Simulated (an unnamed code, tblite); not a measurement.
Forces on Ti(NMeEt)Cl3 (C₃H₈Cl₃NTi) at its PBE0-D4/def2-SVP geometry. Total charge 0; singlet.

The xTB rows come from tblite.

GFN1-xTB (tblite), largest force 1.23 eV/Å:

```xyz
16
positions Å, forces eV/Å
Ti   -0.950   -0.812   -1.623    0.151    0.027   -0.059
N    -0.304   -0.350    0.009   -0.322   -0.187   -1.177
C    -1.331    0.124    0.909   -0.284    0.255    0.750
C     1.063   -0.335    0.496    0.060   -0.420    0.604
C     1.685    1.054    0.495    0.183    0.555   -0.025
H    -1.358   -0.492    1.826    0.106    0.182   -0.183
H    -1.172    1.180    1.187    0.091   -0.270   -0.030
H    -2.325    0.056    0.438    0.211   -0.034   -0.015
H     1.070   -0.762    1.517    0.003    0.183   -0.125
H     1.660   -1.010   -0.134   -0.026    0.111    0.009
H     2.715    1.007    0.881   -0.316   -0.075   -0.134
H     1.719    1.459   -0.527   -0.050   -0.131    0.235
H     1.124    1.759    1.126    0.084   -0.279   -0.180
Cl   -1.922    0.979   -2.449    0.250   -0.451    0.154
Cl   -2.429   -2.411   -1.319    0.393    0.375   -0.112
Cl    0.756   -1.446   -2.832   -0.535    0.159    0.287
```

GFN2-xTB (tblite), largest force 0.90 eV/Å:

```
Ti 0.234 0.136 0.147
N -0.246 -0.216 -0.842
C -0.050 0.142 0.431
C -0.332 -0.374 0.366
C 0.346 0.594 0.041
H 0.086 0.116 -0.015
H 0.056 -0.138 0.036
H 0.059 -0.047 -0.117
H 0.036 0.172 0.010
H -0.016 0.059 -0.099
H -0.376 -0.012 -0.153
H -0.087 -0.171 0.213
H 0.133 -0.315 -0.192
Cl 0.256 -0.439 0.119
Cl 0.408 0.369 -0.117
Cl -0.506 0.126 0.173
```

LDA (SPW92)/def2-TZVP (unnamed code), largest force 0.62 eV/Å:

```
Ti -0.197 -0.117 -0.440
N 0.301 0.166 0.520
C 0.336 -0.114 -0.217
C -0.235 0.348 -0.069
C -0.186 -0.304 0.002
H 0.020 -0.064 0.049
H 0.041 0.089 -0.007
H -0.093 -0.006 -0.065
H -0.022 -0.015 0.100
H 0.036 -0.047 -0.083
H 0.033 -0.012 0.019
H -0.008 0.002 -0.048
H -0.055 0.014 0.038
Cl 0.071 -0.144 0.080
Cl 0.118 0.143 -0.010
Cl -0.160 0.062 0.131
```

Wall times with 16 atoms in the input: unnamed code, 5.5 s on 4 threads, on Arm Neoverse V2. The times give a sense of scale. The hosts were shared with other jobs. The unnamed code was a development build.
